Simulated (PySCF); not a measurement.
Work out the structure from these simulated measurements.

Formula: C5H10GeO.

| Property | Result |
| --- | --- |
| Couplings | largest of the computed one-bond spin–spin couplings (means over like bonds): 13C–1H +189.9, 13C–1H +168.7, 13C–1H +166.4, 13C–1H +163.7, 13C–1H +161.2, 13C–1H +132.4 (×2), 13C–13C +85.6, 13C–13C +76.4 Hz [B3LYP/pcJ-1 (pcSseg-1 on Ge), spin–dipole term left out] |
| 13C NMR | chemical shifts (computed TMS as zero) by class: 155.9 (1 C), 147.6 (1 C), 118.7 (1 C), 115.2 (1 C), 35.2 (1 C) ppm [GIAO PBE/pcSseg-1] |
| Rotational structure | rotational constants A, B, C: 2.323, 1.217, 0.848 GHz [PBE0-D3(BJ)/def2-SVP] |
| Polarisability | 94.5 au [CAM-B3LYP/def2-SVPD] |
| UV, strongest line | among the 10 lowest singlet transitions: S7 at 7.13 eV (174 nm, f = 0.132) [TDDFT CAM-B3LYP/def2-SVPD] |
| 1H NMR | chemical shifts (computed TMS as zero) by class: 6.68 (1 H), 5.92 (1 H), 5.42 (3 H), 5.29 (1 H), 5.13 (1 H), 4.84 (1 H), 2.93 (2 H) ppm [GIAO PBE/pcSseg-1] |
| Triplet | lowest triplet excitation (Tamm–Dancoff): 4.17 eV [TDA CAM-B3LYP/def2-SVPD] |
| Dipole | 1.18 D [CAM-B3LYP/def2-SVPD] |

The electronic properties come from PySCF, for the isolated species, density fitting. Levels stand in brackets. Geometry: PBE0-D3(BJ)/def2-SVP, one conformer, isolated molecule. Relativistic effects, spin–orbit coupling among them, are left out although an element past zinc is present. Each NMR value is the plain mean over a class of atoms that symmetry, rotation or inversion makes alike.

Question: What is the compound? Reason from the data.

Answer: Numbering: `[CH2:1]=[CH:2][CH2:3]/[CH:4]=[CH:5]\[O:6][GeH3:7]`. 5 carbons fall into 5 classes; from least to most shielded: vinylic carbon bearing oxygen [C5] (155.9 ppm), alkene CH carbon [C2] (147.6 ppm), terminal =CH2 carbon [C1] (118.7 ppm), alkene CH carbon [C4] (115.2 ppm), allylic carbon [C3] (35.2 ppm). Hydrogen classes from least to most shielded: 1 H on a vinylic carbon bearing oxygen, C5 (6.68 ppm), 1 H on an alkene CH carbon, C2 (5.92 ppm), 3 H on a germanium bonded to O and 3 H, Ge7 (5.42 ppm, a mean of values up to 0.6 ppm apart in this geometry), 1 H on a terminal =CH2 carbon, C1 (5.29 ppm), 1 H on a terminal =CH2 carbon, C1 (5.13 ppm), 1 H on an alkene CH carbon, C4 (4.84 ppm), 2 H on an allylic carbon, C3 (2.93 ppm). The couplings run between: +189.9 Hz, vinylic carbon bearing oxygen [C5] and its hydrogen; +168.7 Hz, terminal =CH2 carbon [C1] and its hydrogen; +166.4 Hz, alkene CH carbon [C4] and its hydrogen; +163.7 Hz, terminal =CH2 carbon [C1] and its hydrogen; +161.2 Hz, alkene CH carbon [C2] and its hydrogen; +132.4 Hz, allylic carbon [C3] and its hydrogen (with 1 like pair); +85.6 Hz, alkene CH carbon [C4] and vinylic carbon bearing oxygen [C5]; +76.4 Hz, terminal =CH2 carbon [C1] and alkene CH carbon [C2]. The optimised geometry has point group C1 and is an asymmetric top. Structure: `C=CC/C=C\[O][GeH3]`. Computed isomers that give other values at the same levels: `C#[C][GeH2][O]C(C)C` (static isotropic polarisability: 91.5 au); `CC1=CC[C@@H]1[O][GeH3]` (13C chemical shifts (computed TMS as zero) by class: 158.0 (1 C), 132.6 (1 C), 80.4 (1 C), 42.3 (1 C), 15.7 (1 C) ppm); `C=CC/C=C/[O][GeH3]` (13C chemical shifts (computed TMS as zero) by class: 155.8 (1 C), 144.6 (1 C), 121.8 (1 C), 104.4 (1 C), 38.5 (1 C) ppm). The assignments are read from this structure; whether some other isomer fits the data as well wasn't checked. NMR values of atoms bound to Ge lack the spin–orbit term that these neighbours bring.

Shape of the structure used: `[CH2:1]=[CH:2][CH2:3]/[CH:4]=[CH:5]\[O:6][GeH3:7]`: C1–C2–C3–C4 135°, C2–C3–C4–C5 -104°, C4–C5–O6–Ge7 65°.

Timing: 7 timed runs behind this (inputs of 17 atoms) took 40 s to 13 min of wall time each (median 2.1 min), on one thread of Arm Neoverse N1 or Arm Neoverse V1. For example: PBE/pcSseg-1 NMR shielding (3 runs), 40 to 66 s each; PBE0-D3(BJ)/def2-SVP geometry optimisation, 3.6 min; TDDFT CAM-B3LYP/def2-SVPD (2 runs), 3.6 to 13 min each. This isn't a like-for-like benchmark. The hosts were shared with other jobs, which can slow a run.
